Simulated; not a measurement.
The numbers below are computed, except where a source is named.
Md55+, 46 electrons, occupied as [Kr] 4d10 (the NIST ground configuration). Code: a radial shooting solver on a logarithmic mesh with Libxc functionals. Model: Dirac Kohn-Sham, BLYP, spin-unpolarised, spherical densities, finite nucleus; Fermi nuclear charge, rms radius 5.89 fm (estimated from 0.836 A^(1/3) + 0.57 fm).

Normalised radial functions P(r) = r R(r) (large component), r in bohr:

| r | 3d5/2 | 4d5/2 |
|---|---|---|
| 0.001142 | 0.0001 | 0.0001 |
| 0.001452 | 0.0003 | 0.0002 |
| 0.001845 | 0.0005 | 0.0003 |
| 0.002346 | 0.0010 | 0.0007 |
| 0.002958 | 0.0019 | 0.0013 |
| 0.003761 | 0.0038 | 0.0025 |
| 0.004781 | 0.0074 | 0.0049 |
| 0.006078 | 0.0142 | 0.0094 |
| 0.007665 | 0.0264 | 0.0175 |
| 0.009744 | 0.0497 | 0.0328 |
| 0.01239 | 0.0918 | 0.0605 |
| 0.01575 | 0.1657 | 0.1088 |
| 0.02002 | 0.2911 | 0.1903 |
| 0.02525 | 0.4854 | 0.3149 |
| 0.03209 | 0.7895 | 0.5058 |
| 0.0408 | 1.2163 | 0.7631 |
| 0.05186 | 1.7524 | 1.0598 |
| 0.06541 | 2.3051 | 1.3072 |
| 0.08315 | 2.7682 | 1.3778 |
| 0.1057 | 2.9305 | 1.0802 |
| 0.1344 | 2.6538 | 0.3116 |
| 0.1708 | 1.9806 | -0.7899 |
| 0.2154 | 1.1894 | -1.7604 |
| 0.2739 | 0.5243 | -2.1603 |
| 0.3482 | 0.1595 | -1.7772 |
| 0.4426 | 0.0304 | -0.9907 |
| 0.5582 | 0.0035 | -0.3698 |
| 0.7096 | 0.0002 | -0.0794 |
| 0.902 | 0.0000 | -0.0089 |

3d5/2: eigenvalue -7361.8 eV, 0 radial nodes, <r> = 0.124 bohr, 90 % of the charge inside 0.190 bohr. 4d5/2: eigenvalue -3475.1 eV, 1 radial node at r = 0.144 bohr, <r> = 0.281 bohr, 90 % of the charge inside 0.410 bohr.

The run behind this needed 0.1 s of wall time on one thread (processor not recorded).
